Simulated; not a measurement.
Species: neutral oganesson. Configuration: [Rn] 5f14 6d10 7s2 7p6 (a chosen configuration; the ground configuration is not known). Method: non-relativistic Kohn-Sham, exchange-only LDA, spin-polarised, spherical densities, point nucleus; relativity is left out, which matters for an element this heavy; computed with a radial shooting solver on a logarithmic mesh with Libxc functionals.

Radial electron density D(r) = 4 pi r^2 rho(r):

| r (bohr) | D(r) (e/bohr) |
|---|---|
| 0.001509 | 23.95 |
| 0.001771 | 31.01 |
| 0.002078 | 39.72 |
| 0.002439 | 50.25 |
| 0.002862 | 62.66 |
| 0.003332 | 76.07 |
| 0.00391 | 91.52 |
| 0.004588 | 107.6 |
| 0.005385 | 123.4 |
| 0.006268 | 136.6 |
| 0.007356 | 147.4 |
| 0.008633 | 153.6 |
| 0.01013 | 154.8 |
| 0.01189 | 152.0 |
| 0.01384 | 147.9 |
| 0.01624 | 146.1 |
| 0.01906 | 151.2 |
| 0.02237 | 165.7 |
| 0.02625 | 188.0 |
| 0.03056 | 210.6 |
| 0.03586 | 227.0 |
| 0.04208 | 229.1 |
| 0.04938 | 218.7 |
| 0.05795 | 207.4 |
| 0.06746 | 208.0 |
| 0.07917 | 222.6 |
| 0.0929 | 236.5 |
| 0.109 | 229.9 |
| 0.1279 | 203.2 |
| 0.1489 | 181.5 |
| 0.1748 | 182.0 |
| 0.2051 | 191.8 |
| 0.2407 | 176.1 |
| 0.2825 | 129.7 |
| 0.3288 | 90.32 |
| 0.3859 | 81.47 |
| 0.4528 | 90.65 |
| 0.5314 | 85.96 |
| 0.6236 | 63.43 |
| 0.726 | 42.88 |
| 0.852 | 32.49 |
| 0.9998 | 28.10 |
| 1.173 | 22.28 |
| 1.366 | 15.26 |
| 1.603 | 9.453 |
| 1.881 | 6.457 |
| 2.207 | 5.110 |
| 2.59 | 4.036 |
| 3.016 | 2.873 |
| 3.539 | 1.701 |
| 4.153 | 0.8388 |
| 4.873 | 0.3412 |
| 5.719 | 0.1129 |
| 6.658 | 0.03201 |
| 7.813 | 0.006628 |
| 9.169 | 0.001030 |

D(r) has 5 maxima, at r = 0.00973, 0.0398, 0.0967, 0.207, 0.475 bohr, and minima at 0.0159, 0.0623, 0.160, 0.371 bohr, inside which lie 1.87, 11.35, 32.01, 61.92 electrons.

Cost: the run behind this took 0.5 s on one thread (processor not recorded).
